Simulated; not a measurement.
Calculated with an electronic-structure code (gas phase, PBE0-D4/def2-TZVP geometries, no zero-point term in ΔE). CCSD(T)/CBS is the MP2 limit (def2-TZVPP, def2-QZVPP) plus CCSD(T) − MP2 in def2-TZVPP, frozen cores. DFT in def2-TZVPP. B3LYP here is the variant with VWN-RPA as its local correlation; programs differ in this. HSE06 is defined as in plane-wave codes. For Ge outer-core shells are correlated without core-valence functions, which leaves a few kJ/mol of doubt a bond. Scalar relativity is left out up to krypton. One conformer a species, not always the lowest.

Reaction (cleavage of the Si–Si bond): `[OH][GeH2][SiH2][SiH3]` + `[NH2][Zn][OH]` → `[NH2][Zn][O][SiH3]` + `[OH][GeH2][SiH3]`

| level | ΔE (kJ/mol) | difference from CCSD(T)/CBS |
| --- | --- | --- |
| LDA (SPW92) | -73.9 | 25.9 |
| PBE-D4 | -70.6 | 29.2 |
| BLYP-D4 | -90.4 | 9.4 |
| r2SCAN-D4 | -92.2 | 7.6 |
| B97M-V | -96.0 | 3.8 |
| PBE0-D4 | -82.0 | 17.8 |
| B3LYP-D4 | -98.5 | 1.3 |
| r2SCANh-D4 | -94.5 | 5.3 |
| r2SCAN0-D4 | -97.8 | 2.0 |
| HSE06-D4 | -81.9 | 17.9 |
| BHLYP-D4 | -112.2 | -12.4 |
| ωB97X-V | -99.5 | 0.3 |
| B2PLYP | -106.7 | -6.9 |
| PBE-QIDH | -98.4 | 1.4 |
| revPBE | -74.0 | 25.8 |
| BLYP | -95.8 | 4.0 |
| PBE0 | -85.0 | 14.8 |
| B3LYP | -103.4 | -3.6 |
| r2SCANh | -95.5 | 4.3 |
| r2SCAN0 | -99.0 | 0.8 |
| HSE06 | -84.8 | 15.0 |
| BHLYP | -117.6 | -17.8 |
| CAM-B3LYP | -110.6 | -10.8 |
| LC-ωPBE | -94.7 | 5.1 |
| RPA@PBE/def2-TZVPP | -104.2 | -4.4 |
| HF/def2-SVP | -139.3 | -39.5 |
| MP2/def2-SVP | -120.8 | -21.0 |
| CCSD/def2-SVP | -117.9 | -18.1 |
| CCSD(T)/def2-SVP | -115.3 | -15.5 |
| HF/def2-TZVPP | -137.7 | -37.9 |
| MP2/def2-TZVPP | -107.1 | -7.3 |
| SCS-MP2/def2-TZVPP | -114.4 | -14.6 |
| CCSD/def2-TZVPP | -107.2 | -7.4 |
| CCSD(T)/def2-TZVPP | -102.2 | -2.4 |
| HF/def2-QZVPP | -139.8 | -40.0 |
| MP2/def2-QZVPP | -106.4 | -6.6 |
| SCS-MP2/def2-QZVPP | -113.6 | -13.8 |
| HF/CBS(def2) | -140.1 | -40.3 |
| MP2/CBS(def2) | -104.7 | -4.9 |
| CCSD/CBS(def2) | -104.8 | -5.0 |
| CCSD(T)/CBS | -99.8 | 0 |

Largest T1 diagnostic among the species: 0.017.

From BLYP to BHLYP (50 % exact exchange), in def2-TZVPP and without D4, ΔE moves by −21.9 kJ/mol. The D4 term adds +4.9 kJ/mol with B3LYP and +2.9 kJ/mol with PBE0; it sums over pairs of atoms, weighted by their polarisabilities, and B3LYP, whose exchange is more repulsive, gets the larger term.

Wall-clock times of runs on species here (6 to 12 atoms): BLYP-D4/def2-TZVPP single point (4 runs), 1.2 to 3.4 s each on 2 to 4 threads; LC-wPBE/def2-TZVPP single point (3 runs), 2.1 to 3.6 s each on 4 threads; r2SCAN-D4/def2-TZVPP single point (4 runs), 3 to 5.5 s each on 2 to 4 threads; CCSD(T)/def2-SVP single point (2 runs), 2.7 to 10 s each on 2 to 4 threads; MP2/def2-QZVPP single point (2 runs), 21 to 30 s each on 2 to 4 threads; CCSD(T)/def2-TZVPP single point (2 runs), 45 s to 2.8 min each on 2 to 4 threads. They ran on Arm Neoverse V1 or Intel Xeon Platinum 8259CL (where recorded). Some hosts were shared, and the program was a development build.
